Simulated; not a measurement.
`C[Si](F)(Cl)Br` → `[CH3]`• + `F[Si](Cl)Br`• at 298.15 K and 1 bar (homolysis of the C–Si bond).

Gas-phase electronic energies from the program, PBE0-D4/def2-TZVP geometries. CCSD(T)/CBS adds triple-zeta CCSD(T) − MP2 to the extrapolated MP2 energy (def2 sets, frozen cores). This one scheme is used for every species. No spin–orbit coupling; open shells (•) take unrestricted orbitals. For Br outer-core shells are correlated without core-valence functions, which leaves a few kJ/mol of doubt a bond. Scalar relativity is left out up to krypton.

```tsv
species	CCSD(T)/CBS energy (Eh)	H − E (kJ/mol)	S (J/(mol·K))
`C[Si](F)(Cl)Br`	-3462.01883	134.5	359.4
`[CH3]`•	-39.78218	88.7	194.6
`F[Si](Cl)Br`•	-3422.07648	30.7	329.1
```

H − E and S are ideal-gas, rigid-rotor, harmonic terms from PBE0-D4/def2-TZVP, for one conformer and one mirror image of each species, with the whole ground term of open shells counted as degenerate. 1 Eh = 2625.50 kJ/mol, R = 8.31446 J/(mol·K).

**Question.** By hand: ΔE, ΔH, ΔS and ΔG.

**Answer.** ΔE = (-39.78218) + (-3422.07648) − (-3462.01883) = 0.16017 Eh = 420.5 kJ/mol. Δ(H − E) = 88.7 + 30.7 − 134.5 = -15.1, so ΔH = 405.4 kJ/mol. ΔS = 194.6 + 329.1 − 359.4 = 164.3 J/(mol·K). ΔG = 405.4 − 298.15 × (164.3)/1000 = 356.4 kJ/mol.

**Question.** By hand: the equilibrium constant, and the temperature at which ΔG would vanish if ΔH and ΔS stayed fixed.

**Answer.** log₁₀ K = −ΔG/(RT ln 10) = -62.4. ΔG = 0 at ΔH/ΔS = 2467 K.

The number of gas molecules changes by +1, which sets the sign of ΔS. A doubt of 5 kJ/mol in ΔE shifts log₁₀ K by 0.9 here. Other conformers and mirror images would add mixing entropy, several J/(mol·K) or more a flexible species. These are equilibria of isolated gas molecules and say nothing of rates. Largest T1 diagnostic: 0.011 (customary marks: 0.02 for closed shells, 0.045 for open ones).

Wall times of runs on species here (4 to 8 atoms): PBE0-D4/def2-TZVP relaxation (3 runs), 1.4 to 41 s each; PBE0-D4/def2-TZVP vibrational analysis (3 runs), 3.1 s to 2.5 min each. They ran on 2 to 4 threads (processor not recorded). The program was a development build.
